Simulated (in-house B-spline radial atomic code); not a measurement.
# Binding energies in the barium ion Ba⁺

NIST's tabulated ground configuration is [Xe] 6s1; each binding energy is the energy of the ion with one electron taken from that subshell, relaxed, less that of the parent. Level of theory: Dirac-Hartree-Fock, average of configuration, Fermi nucleus of rms radius 4.8378 fm; calculated with a radial B-spline atomic code at the basis-set limit. Energies include first-order Breit, QED and recoil terms.

```csv
subshell,X-ray name,binding energy (eV),-ε (eV),relaxation (eV)
2p1/2,L2,5639.4,5695.0,40.9
2p3/2,L3,5262.5,5311.9,39.3
3p1/2,M2,1155.1,1174.3,17.0
3p3/2,M3,1080.7,1098.4,16.3
3d3/2,M4,811.1,829.9,18.1
3d5/2,M5,795.8,813.9,17.9
4p1/2,N2,219.6,225.8,5.9
4p3/2,N3,204.1,209.9,5.6
4d3/2,N4,106.8,111.9,5.2
4d5/2,N5,104.2,109.2,5.1
5p1/2,O2,30.23,31.36,1.10
5p3/2,O3,28.06,29.08,1.01
6s,P1,9.36,9.39,0.03
```

Relaxation = -ε minus the binding energy without Breit, QED and recoil terms.

Emission lines follow as differences of binding energies, with λ = 12398.42 eV·Å / E:

| line | holes | energy (eV) | wavelength (Å) |
| --- | --- | --- | --- |
| L3-M5 | 2p3/2 → 3d5/2 | 4466.7 | 2.7757 |
| L2-M4 | 2p1/2 → 3d3/2 | 4828.3 | 2.5679 |
| L2-N4 | 2p1/2 → 4d3/2 | 5532.6 | 2.241 |

(1) What does it cost to remove two 4d5/2 electrons?

(2) What does it cost to remove both a 2p1/2 and a 5p3/2 electron?

(3) What does it cost to remove both a 4p1/2 and a 6s electron?

Answers

(1) 228.72 eV, which is 20.4 eV more than the two single binding energies together.

(2) 5680.6 eV, which is 13.1 eV more than the two single binding energies together.

(3) 236.08 eV, which is 7.138 eV more than the two single binding energies together.

Timing: 32 timed runs behind this took 1.2 to 2.4 s of wall time each (median 1.5 s), on one thread (processor not recorded).
